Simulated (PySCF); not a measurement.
Isomers of C7H10, from PBE0-D3(BJ)/def2-SVP geometry optimisation, gas phase (PySCF 2.14.0). One conformer each, no zero-point energy, no frequencies.

Question: Which isomer lies lowest at this level?
A. `[CH2:1]=[CH:2][C:3](=[CH2:4])/[CH:5]=[CH:6]\[CH3:7]` with C1–C2–C3–C4 174°, C2–C3–C5–C6 -64°: A = 3227, B = 2317, C = 1635 MHz, dipole 0.44 D
B. `[CH2:1]=[CH:2][CH:3]([CH:4]=[CH2:5])[CH:6]=[CH2:7]` with C1–C2–C3–C4 116°, C2–C3–C4–C5 132°, C2–C3–C6–C7 122°: A = 3062, B = 2174, C = 1389 MHz, dipole 0.07 D
C. `[CH2:1]=[C:2]1[CH:3]=[C:4]1[CH2:5][CH2:6][CH3:7]` with C3–C4–C5–C6 0°, C4–C5–C6–C7 180°: A = 9638, B = 1125, C = 1026 MHz, dipole 2.74 D

Answer: A. That is `C/C=C\C(C=C)=C`, 10.0 kcal/mol below the next.

| SMILES | mapped SMILES | E (Eh) | relative (kcal/mol) | relative (kJ/mol) | dipole (D) |
| --- | --- | --- | --- | --- | --- |
| C=CC(=C)/C=C\C | [CH2:1]=[CH:2][C:3](=[CH2:4])/[CH:5]=[CH:6]\[CH3:7] | -272.17956 | 0.0 | 0.0 | 0.44 |
| C=CC(C=C)C=C | [CH2:1]=[CH:2][CH:3]([CH:4]=[CH2:5])[CH:6]=[CH2:7] | -272.16357 | 10.0 | 42.0 | 0.07 |
| C=C1C=C1CCC | [CH2:1]=[C:2]1[CH:3]=[C:4]1[CH2:5][CH2:6][CH3:7] | -272.13986 | 24.9 | 104.2 | 2.74 |

As drawn, the highest has a three-membered ring, which the lowest lacks.

Timing: 3 timed runs behind this (PBE0-D3(BJ)/def2-SVP geometry optimisation; inputs of 17 atoms) needed 39 to 83 s of wall time each, on one thread (processor not recorded).
